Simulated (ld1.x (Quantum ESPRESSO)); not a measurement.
**Pseudopotential generation for sulfur (S): ultrasoft, PBE, scalar-relativistic.**

```
Element                 : sulfur
Generator               : ld1.x (Quantum ESPRESSO) 7.5
Type                    : ultrasoft
Functional              : PBE
Relativity              : scalar-relativistic
Frozen core             : [He]
Valence charge          : 14
Reference configuration : 2s2 2p6 3s2 3p3 (charge +1)
Partial waves           : 2s (bound): rcut 0.70, rcutus 0.80 bohr; 3s (bound): rcut 0.70, rcutus 0.80 bohr; 2p (bound): rcut 0.75, rcutus 0.80 bohr; 3p (bound): rcut 0.75, rcutus 0.80 bohr; 3d channel at 0.3 Ry: rcut 0.55, rcutus 0.75 bohr
Local potential         : all-electron potential smoothed inside 0.80 bohr (lloc = -1)
Core correction         : a·sin(br)/r model core inside 0.45 bohr
Augmentation charge     : built from norm-conserving waves at rcut, not smoothed further
```

All-electron outer shells of the reference configuration (PBE, scalar-relativistic, ld1.x):

| shell | level (eV) | outermost node (bohr) | outermost maximum (bohr) |
| --- | --- | --- | --- |
| 2s | -223.45 | 0.13 | 0.39 |
| 2p | -168.27 | – | 0.33 |
| 3s | -27.63 | 0.60 | 1.39 |
| 3p | -16.80 | 0.58 | 1.55 |

Q: Is a potential produced?

A: No. ld1.x (Quantum ESPRESSO) 7.5 stopped with "run_pseudo: Errors in PS-KS equation": the pseudo-atom solver did not find the valence states with the expected number of nodes, which is the usual sign of a ghost state. Before that it printed "Warning: n=2, l=1 expected 0 nodes, found 1".

Time and hardware: the calculation behind this lasted 0.61 s of wall time on one thread (processor not recorded).
